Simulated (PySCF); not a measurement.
An unknown gives this computed stick spectrum. Method used: PySCF, TDDFT CAM-B3LYP/def2-SVPD, vertical, gas phase, core orbitals frozen in the response. Geometries: GFN2-xTB, one conformer each.

```
state  λ (nm)      f
   S1   229.7  0.131
   S2   223.8  0.020
   S3   208.1  0.017
   S4   203.0  0.014
   S5   199.5  0.035
   S6   196.3  0.069
   S7   192.6  0.048
   S8   190.1  0.021
```

Triplets computed (Tamm–Dancoff): 3.49, 4.60, 4.91 eV.

Orbital energies (eV): HOMO-3 -9.74, HOMO-2 -8.93, HOMO-1 -7.94, HOMO -7.46, LUMO 0.72, LUMO+1 1.13, LUMO+2 1.50.

Question: Which structure fits? All have the formula C7H8NP.
A. `C#CCn1cpc(C)c1`
B. `C=Cc1ncpcc1C`
C. `C/C=P/C1=CC=CN=C1`
D. `C=CPc1cccnc1`

Answer: A. Its S1, at 5.40 eV, is the highest among the candidates; the nearest of the others has S1 at 4.88 eV. S1 is HOMO→LUMO (89%). Löwdin shares by element: HOMO carbon 38% or more, phosphorus 35%, nitrogen 13%; LUMO carbon 29% or more, phosphorus 28%, nitrogen 12% (atoms not listed hold the other 31%). At the same level the other candidates give, for their lowest levels:
- `C=Cc1ncpcc1C`: 340 nm (f 0.004); 292 nm (f 0.325); 280 nm (f 0.000); 259 nm (f 0.123); 231 nm (f 0.010); T1 2.56 eV; HOMO -7.75, LUMO -1.10 eV
- `C/C=P/c1cccnc1`: 269 nm (f 0.005); 252 nm (f 0.017); 239 nm (f 0.032); 234 nm (f 0.168); 227 nm (f 0.048); T1 2.74 eV; HOMO -8.46, LUMO -0.56 eV
- `C=CPc1cccnc1`: 254 nm (f 0.009); 239 nm (f 0.004); 233 nm (f 0.079); 217 nm (f 0.071); 212 nm (f 0.111); T1 4.10 eV; HOMO -8.09, LUMO 0.06 eV

Conformer computed: `[CH:1]#[C:2][CH2:3][n:4]1[cH:5][p:6][c:7]([CH3:8])[cH:9]1`: C2–C3–N4–C5 -87°.

Time and hardware: 4 timed runs behind this (TDDFT CAM-B3LYP/def2-SVPD; inputs of 17 atoms) needed 48 s to 3.6 min of wall time each, on one thread of various AMD EPYC and Intel Xeon processors (where recorded). Some hosts were shared with other jobs.
